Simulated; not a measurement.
Gas-phase electronic energies from the program, PBE0-D4/def2-TZVP geometries. CCSD(T)/CBS adds triple-zeta CCSD(T) − MP2 to the extrapolated MP2 energy (def2 sets, frozen cores). This one scheme is used for every species. One conformer a species, not always the lowest.

Consider the substitution at a C–S bond: `CC(S)[SiH2]F` + H–F → `CC(F)[SiH2]F` + H₂S.

```csv
species,CCSD(T)/def2-TZVPP energy (Eh)
`CC(S)[SiH2]F`,-866.87520
H–F,-100.34454
`CC(F)[SiH2]F`,-568.26797
H₂S,-398.93111
```

(1) Work out ΔE.

Largest T1 diagnostic among the species: 0.011.

## Answers

(1) ΔE = (-568.26797) + (-398.93111) − (-866.87520) − (-100.34454) = 0.02066 Eh = +13.0 kcal/mol. CCSD(T)/CBS gives +14.3 kcal/mol.

From PBE to PBE0 (25 % exact exchange), in def2-TZVPP and without D4, ΔE moves by +0.8 kcal/mol. In def2-TZVPP, CCSD(T) changes the Hartree–Fock value by +7.4 kcal/mol (the triples alone add +1.2 kcal/mol) and MP2 changes it by +11.2 kcal/mol. The D4 term adds +2.8 kcal/mol with B3LYP and +1.5 kcal/mol with PBE0; it sums over pairs of atoms, weighted by their polarisabilities, and B3LYP, whose exchange is more repulsive, gets the larger term.

B3LYP here is the variant with VWN-RPA as its local correlation; programs differ in this.

Wall times of runs on species here (2 to 12 atoms): PBE0-D4/def2-TZVPP single point (4 runs), 0.15 to 3.8 s each; CCSD(T)/def2-TZVPP single point (4 runs), 0.25 s to 3.6 min each. They ran on 2 to 4 threads of Arm Neoverse V1 or Arm Neoverse V2 (where recorded). Some hosts were shared, and the program was a development build.
